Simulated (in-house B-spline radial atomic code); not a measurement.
Ionisation energies along the 66-electron series, configuration 1s2 2s2 2p6 3s2 3p6 3d10 4s2 4p6 4d10 4f14 5s2 5p1/2(2) 5p3/2(2), as differences of self-consistent energies. Dirac energy differences include first-order Breit, QED and recoil terms. NIST's values go from ground level to ground level; the uncertainty of those that are theory runs from under 0.1 % in few-electron ions to several per cent in heavy many-electron ones. Computed with an all-electron radial atomic-structure program (B-spline basis): Dirac-Hartree-Fock, jj configuration that fills j = l - 1/2 first, finite nuclei.

For ions that NIST doesn't list, the configuration is carried over from the isoelectronic series.

A number in brackets counts the electrons of a j subshell.

```json
{"ion": "Am29+", "configuration after": "[Kr] 4d10 4f14 5s2 5p1/2(2) 5p3/2(1)", "ionisation energy (eV)": "924.0", "IE/(q+1)² (eV)": "1.0267", "-ε less Coulomb ΔSCF (eV)": "0.49643", "Breit and QED recoil part (eV)": "-0.91974", "tabulated value (eV)": "940", "tabulated kind": "tabulated theory", "computed minus tabulated (eV)": "-16.0"}
{"ion": "Cm30+", "configuration after": "[Kr] 4d10 4f14 5s2 5p1/2(2) 5p3/2(1)", "ionisation energy (eV)": "973.8", "IE/(q+1)² (eV)": "1.0133", "-ε less Coulomb ΔSCF (eV)": "0.49765", "Breit and QED recoil part (eV)": "-0.98062", "tabulated value (eV)": "990", "tabulated kind": "tabulated theory", "computed minus tabulated (eV)": "-16.2"}
{"ion": "Bk31+", "configuration after": "[Kr] 4d10 4f14 5s2 5p1/2(2) 5p3/2(1)", "ionisation energy (eV)": "1024.7", "IE/(q+1)² (eV)": "1.0007", "-ε less Coulomb ΔSCF (eV)": "0.49898", "Breit and QED recoil part (eV)": "-1.044", "tabulated value (eV)": "1040", "tabulated kind": "tabulated theory", "computed minus tabulated (eV)": "-15.3"}
{"ion": "Cf32+", "configuration after": "[Kr] 4d10 4f14 5s2 5p1/2(2) 5p3/2(1)", "ionisation energy (eV)": "1076.8", "IE/(q+1)² (eV)": "0.98882", "-ε less Coulomb ΔSCF (eV)": "0.50041", "Breit and QED recoil part (eV)": "-1.1099", "tabulated value (eV)": "1090", "tabulated kind": "tabulated theory", "computed minus tabulated (eV)": "-13.2"}
{"ion": "Es33+", "configuration after": "[Kr] 4d10 4f14 5s2 5p1/2(2) 5p3/2(1)", "ionisation energy (eV)": "1130.2", "IE/(q+1)² (eV)": "0.97764", "-ε less Coulomb ΔSCF (eV)": "0.50192", "Breit and QED recoil part (eV)": "-1.1783", "tabulated value (eV)": "1140", "tabulated kind": "tabulated theory", "computed minus tabulated (eV)": "-9.8"}
{"ion": "Fm34+", "configuration after": "[Kr] 4d10 4f14 5s2 5p1/2(2) 5p3/2(1)", "ionisation energy (eV)": "1184.7", "IE/(q+1)² (eV)": "0.96709", "-ε less Coulomb ΔSCF (eV)": "0.50352", "Breit and QED recoil part (eV)": "-1.2494", "tabulated value (eV)": "1190", "tabulated kind": "tabulated theory", "computed minus tabulated (eV)": "-5.3"}
{"ion": "Md35+", "configuration after": "[Kr] 4d10 4f14 5s2 5p1/2(2) 5p3/2(1)", "ionisation energy (eV)": "1240.4", "IE/(q+1)² (eV)": "0.9571", "-ε less Coulomb ΔSCF (eV)": "0.50519", "Breit and QED recoil part (eV)": "-1.3231", "tabulated value (eV)": "1250", "tabulated kind": "tabulated theory", "computed minus tabulated (eV)": "-9.6"}
{"ion": "No36+", "configuration after": "[Kr] 4d10 4f14 5s2 5p1/2(2) 5p3/2(1)", "ionisation energy (eV)": "1297.3", "IE/(q+1)² (eV)": "0.94765", "-ε less Coulomb ΔSCF (eV)": "0.50692", "Breit and QED recoil part (eV)": "-1.3995", "tabulated value (eV)": "1300", "tabulated kind": "tabulated theory", "computed minus tabulated (eV)": "-2.7"}
{"ion": "Lr37+", "configuration after": "[Kr] 4d10 4f14 5s2 5p1/2(2) 5p3/2(1)", "ionisation energy (eV)": "1355.5", "IE/(q+1)² (eV)": "0.93868", "-ε less Coulomb ΔSCF (eV)": "0.50872", "Breit and QED recoil part (eV)": "-1.4787", "tabulated value (eV)": "1360", "tabulated kind": "tabulated theory", "computed minus tabulated (eV)": "-4.5"}
{"ion": "Rf38+", "configuration after": "[Kr] 4d10 4f14 5s2 5p1/2(2) 5p3/2(1)", "ionisation energy (eV)": "1414.8", "IE/(q+1)² (eV)": "0.93017", "-ε less Coulomb ΔSCF (eV)": "0.51056", "Breit and QED recoil part (eV)": "-1.5606", "tabulated value (eV)": "-", "tabulated kind": "-", "computed minus tabulated (eV)": "-"}
```

Run times: 20 timed runs behind this took 0.7 to 2.4 s of wall time each (median 1 s), on one thread (processor not recorded).
